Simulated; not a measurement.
Results of a calculation; reference values are marked as such.
Species: Og XXX. Configuration: [Hg] 5f(5/2: 5, 7/2: 4) (not the ground configuration). Level of theory: Dirac Kohn-Sham, BLYP, spin-unpolarised, spherical densities, finite nucleus; Fermi nuclear charge, rms radius 6.14 fm (estimated from 0.836 A^(1/3) + 0.57 fm) (a radial shooting solver on a logarithmic mesh with Libxc functionals).

Normalised radial functions P(r) = r R(r) (large component), r in bohr:

```
   r/bohr * 5p1/2, o 5f5/2, + 5f7/2 (the largest magnitude, 1.9, reaches the edge; | marks zero, & curves that meet)
0.0005603                             &*
0.0007354                             & *
0.0009653                             & *
 0.001267                             & *
 0.001663                             &  *
 0.002183                             &   *
 0.002865                             &   *
 0.003761                             &    *
 0.004936                             &     *
 0.006479                             &      *
 0.008505                             &       *
  0.01116                             &        *
  0.01465                             &        *
  0.01923                             &      *
  0.02525                             &   *
  0.03287                            *|&
  0.04315                      *      |+o
  0.05664                 *           |  &
  0.07434                   *         |     &
  0.09758                            *|        &
   0.1281                             |           &o
   0.1681                             |            &  *
   0.2207                             |    *  &
   0.2896              *           o+ |
   0.3802  *          o+              |
    0.499       &                     |
    0.655          &        *         |
   0.8597                  +o       * |
    1.128                         +o  *
    1.481                            &*
    1.944                             &
```

5p1/2: eigenvalue -1615.6 eV, 3 radial nodes at r = 0.0314, 0.0995, 0.237 bohr, <r> = 0.406 bohr, 90 % of the charge inside 0.574 bohr. 5f5/2: eigenvalue -839.69 eV, 1 radial node at r = 0.270 bohr, <r> = 0.551 bohr, 90 % of the charge inside 0.802 bohr. 5f7/2: eigenvalue -827.55 eV, 1 radial node at r = 0.275 bohr, <r> = 0.560 bohr, 90 % of the charge inside 0.814 bohr.

Run time: the run behind this took 0.13 s of wall time on one thread (processor not recorded).
